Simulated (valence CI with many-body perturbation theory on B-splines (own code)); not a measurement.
# Mc CIX: electric-dipole lines

Calculated by relativistic CI+MBPT: five valence electrons over a frozen Dirac-Fock core [He], a basis of 11 s, 11 p, 10 d, 8 f, 5 g, 2 h functions for each j, with the one-electron correlation potential Σ1, the two-electron term Σ2, the three-electron term Σ3, Breit, model QED; selected CI, second order for the rest, scaled by the run's own slope (own B-spline code, finite nucleus).

No measured spectrum was set against this ion. As an estimate, large intervals hold to a few tenths of a per cent, small ones and those within an open d or f shell to about a per cent. Among the levels kept, up to 5200 cm⁻¹ of a level comes from second order outside the variational space, and about a tenth of that is noise between levels of different J, which matters for small intervals. The start configuration was taken from a lighter ion of the sequence.

Lines 201 to 250 of 600 in falling wavelength, among levels below 2906.6 Ry, chosen from the strongest by gf and those to the six lowest levels. Wavelengths and rates use the calculated energies. Electric multipoles are in the length gauge, E1 and E2 with the static RPA response of the core. Weak lines are less certain than strong ones. Lines between different terms over intervals too small for the method are left out, as are lines whose strength nearly cancels. The highest levels of a list are the least certain.

Levels are named by their leading jj configuration (3d3/2^4 stands for four electrons in 3d with j = 3/2), which in mixed levels can hold well under half, so a name can repeat and another be missing. Letters in brackets count levels of one name in rising energy.

```csv
λ vac (Å),Upper,Lower,A (s⁻¹),log gf,Branch %
3.499,(2s^2 2p1/2^2 5p3/2) J=3/2,(2s^2 2p1/2^2 4d5/2) J=5/2,4.47e+13,-0.48,23.4
3.494,(2s^2 2p1/2^2 5d3/2) J=3/2,(2s^2 2p1/2^2 4f5/2) J=5/2,1.42e+13,-0.98,1.9
3.471,(2s^2 2p1/2^2 5d5/2) J=5/2,(2s^2 2p1/2^2 4f7/2) J=7/2,9.88e+12,-0.97,0.5
3.427,(2s^2 2p1/2 2p3/2 3d3/2) J=5/2 [b],(2s 2p1/2^2 2p3/2 3s) J=3/2 [a],1.12e+12,-1.93,0.0
3.422,(2s^2 2p1/2 2p3/2 3d3/2) J=3/2 [b],(2s 2p1/2^2 2p3/2 3s) J=3/2 [a],2.03e+12,-1.85,0.0
3.402,(2s^2 2p1/2 2p3/2 3d3/2) J=1/2 [b],(2s 2p1/2^2 2p3/2 3s) J=3/2 [a],3.00e+12,-1.98,0.0
3.390,(2s^2 2p1/2^2 5g7/2) J=7/2,(2s^2 2p1/2^2 4f7/2) J=7/2,2.09e+13,-0.54,3.3
3.352,(2s^2 2p1/2^2 5g9/2) J=9/2,(2s^2 2p1/2^2 4f7/2) J=7/2,5.98e+14,1.00,96.6
3.312,(2s^2 2p1/2^2 5f5/2) J=5/2,(2s^2 2p1/2^2 4d5/2) J=5/2,2.49e+13,-0.61,2.3
3.266,(2s 2p1/2^2 2p3/2 3p3/2) J=3/2 [a],(2s 2p1/2^2 2p3/2 3s) J=3/2 [b],3.55e+12,-1.64,0.4
3.265,(2s^2 2p1/2^2 5g7/2) J=7/2,(2s^2 2p1/2^2 4f5/2) J=5/2,5.98e+14,0.88,93.3
3.248,(2s^2 2p1/2^2 5f7/2) J=7/2,(2s^2 2p1/2^2 4d5/2) J=5/2,3.64e+14,0.66,34.2
3.239,(2s 2p1/2^2 2p3/2 3p3/2) J=3/2 [a],(2s 2p1/2^2 2p3/2 3s) J=1/2,2.43e+12,-1.82,0.3
3.238,(2s 2p1/2^2 2p3/2 3p3/2) J=5/2 [a],(2s 2p1/2^2 2p3/2 3s) J=3/2 [b],1.24e+13,-0.93,1.4
3.226,(2s 2p1/2^2 2p3/2 3p3/2) J=1/2 [a],(2s 2p1/2^2 2p3/2 3s) J=3/2 [b],2.42e+13,-1.12,1.5
3.212,(2s^2 2p1/2^2 5p3/2) J=3/2,(2s^2 2p1/2^2 4d3/2) J=3/2,3.26e+12,-1.69,1.7
3.199,(2s 2p1/2^2 2p3/2 3p3/2) J=1/2 [a],(2s 2p1/2^2 2p3/2 3s) J=1/2,1.64e+13,-1.30,1.0
3.199,(2s^2 2p1/2 2p3/2 3d3/2) J=3/2 [a],(2s^2 2p1/2 2p3/2 3p1/2) J=3/2 [b],1.69e+13,-0.98,0.4
3.195,(2s^2 2p1/2^2 7s) J=1/2,(2s^2 2p1/2^2 5p1/2) J=1/2,1.14e+13,-1.46,2.8
3.184,(2s^2 2p1/2 2p3/2 3d3/2) J=1/2 [a],(2s^2 2p1/2 2p3/2 3p1/2) J=3/2 [b],1.07e+13,-1.49,0.3
3.179,(2s^2 2p1/2 2p3/2 3d3/2) J=5/2 [b],(2s^2 2p1/2 2p3/2 3p1/2) J=3/2 [b],8.98e+13,-0.09,0.6
3.174,(2s^2 2p1/2 2p3/2 3d3/2) J=3/2 [b],(2s^2 2p1/2 2p3/2 3p1/2) J=3/2 [b],7.63e+13,-0.34,0.6
3.160,(2s^2 2p1/2^2 7p1/2) J=1/2,(2s^2 2p1/2^2 5s) J=1/2,3.21e+13,-1.02,9.1
3.157,(2s^2 2p1/2 2p3/2 3d3/2) J=1/2 [b],(2s^2 2p1/2 2p3/2 3p1/2) J=3/2 [b],8.73e+13,-0.58,0.7
3.144,(2s^2 2p1/2^2 5d3/2) J=3/2,(2s^2 2p1/2^2 4p3/2) J=3/2,3.89e+13,-0.64,5.2
3.136,(2s 2p1/2^2 2p3/2 3p3/2) J=3/2 [a],(2s 2p1/2^2 2p3/2 3s) J=3/2 [a],1.51e+14,-0.05,15.8
3.128,(2s 2p1/2^2 2p3/2 3p3/2) J=5/2 [b],(2s 2p1/2^2 2p3/2 3s) J=3/2 [b],1.79e+14,0.20,6.9
3.119,(2s 2p1/2^2 2p3/2 3d3/2) J=5/2 [a],(2s 2p1/2^2 2p3/2 3p1/2) J=3/2 [a],7.15e+13,-0.20,5.3
3.119,(2s^2 2p1/2 2p3/2 3p3/2) J=1/2 [a],(2s^2 2p1/2 2p3/2 3s) J=3/2 [b],5.36e+13,-0.81,21.8
3.118,(2s^2 2p1/2 2p3/2 3p3/2) J=3/2 [a],(2s^2 2p1/2 2p3/2 3s) J=3/2 [b],1.28e+14,-0.13,52.0
3.115,(2s^2 2p1/2^2 3d3/2) J=3/2,(2s^2 2p1/2^2 3p1/2) J=1/2,1.53e+14,-0.05,8.9
3.114,(2s^2 2p1/2 2p3/2 3p3/2) J=1/2 [a],(2s^2 2p1/2 2p3/2 3s) J=1/2,1.23e+14,-0.45,49.8
3.113,(2s^2 2p1/2 2p3/2 3p3/2) J=3/2 [a],(2s^2 2p1/2 2p3/2 3s) J=1/2,3.74e+13,-0.66,15.2
3.111,(2s 2p1/2^2 2p3/2 3d3/2) J=3/2 [b],(2s 2p1/2^2 2p3/2 3p1/2) J=3/2 [b],6.75e+13,-0.41,1.9
3.111,(2s 2p1/2^2 2p3/2 3d3/2) J=5/2 [a],(2s 2p1/2^2 2p3/2 3p1/2) J=5/2,8.21e+13,-0.15,6.1
3.110,(2s 2p1/2^2 2p3/2 3d3/2) J=3/2 [b],(2s 2p1/2^2 2p3/2 3p1/2) J=1/2,8.55e+13,-0.30,2.4
3.110,(2s 2p1/2^2 2p3/2 3p3/2) J=5/2 [a],(2s 2p1/2^2 2p3/2 3s) J=3/2 [a],8.08e+13,-0.15,9.4
3.109,(2s 2p1/2^2 2p3/2 3d3/2) J=5/2 [b],(2s 2p1/2^2 2p3/2 3p1/2) J=3/2 [b],1.55e+14,0.13,5.9
3.108,(2s^2 2p1/2 2p3/2 3p3/2) J=5/2 [a],(2s^2 2p1/2 2p3/2 3s) J=5/2,9.90e+12,-1.07,4.0
3.108,(2s 2p1/2^2 2p3/2 3d3/2) J=3/2 [a],(2s 2p1/2^2 2p3/2 3p1/2) J=3/2 [a],1.23e+14,-0.15,5.2
3.106,(2s^2 2p1/2 2p3/2 3p3/2) J=7/2,(2s^2 2p1/2 2p3/2 3s) J=5/2,2.07e+14,0.38,84.5
3.105,(2s 2p1/2^2 2p3/2 3d3/2) J=7/2,(2s 2p1/2^2 2p3/2 3p1/2) J=5/2,1.54e+14,0.25,19.0
3.104,(2s^2 2p1/2 2p3/2 3p3/2) J=3/2 [a],(2s^2 2p1/2 2p3/2 3s) J=5/2,2.82e+13,-0.79,11.5
3.103,(2s 2p1/2^2 2p3/2 3p3/2) J=7/2,(2s 2p1/2^2 2p3/2 3s) J=5/2,2.08e+14,0.38,91.2
3.102,(2s^2 2p1/2 2p3/2 3p3/2) J=5/2 [a],(2s^2 2p1/2 2p3/2 3s) J=3/2 [a],1.99e+14,0.24,80.8
3.100,(2s 2p1/2^2 2p3/2 3p3/2) J=3/2 [b],(2s 2p1/2^2 2p3/2 3s) J=3/2 [b],9.26e+13,-0.27,3.7
3.100,(2s^2 2p1/2 2p3/2 3p3/2) J=1/2 [a],(2s^2 2p1/2 2p3/2 3s) J=3/2 [a],3.00e+13,-1.06,12.2
3.099,(2s 2p1/2^2 2p3/2 3d3/2) J=3/2 [a],(2s 2p1/2^2 2p3/2 3p1/2) J=5/2,3.18e+13,-0.74,1.3
3.099,(2s^2 2p1/2 2p3/2 3p3/2) J=3/2 [a],(2s^2 2p1/2 2p3/2 3s) J=3/2 [a],1.15e+13,-1.18,4.7
3.099,(2s 2p1/2^2 2p3/2 3p3/2) J=1/2 [a],(2s 2p1/2^2 2p3/2 3s) J=3/2 [a],1.58e+14,-0.34,10.1
```

Timing: the run behind this took 1.7 min of wall time on one thread of Intel Xeon Platinum 8488C (Sapphire Rapids). The host was shared with other jobs, which can slow a run.
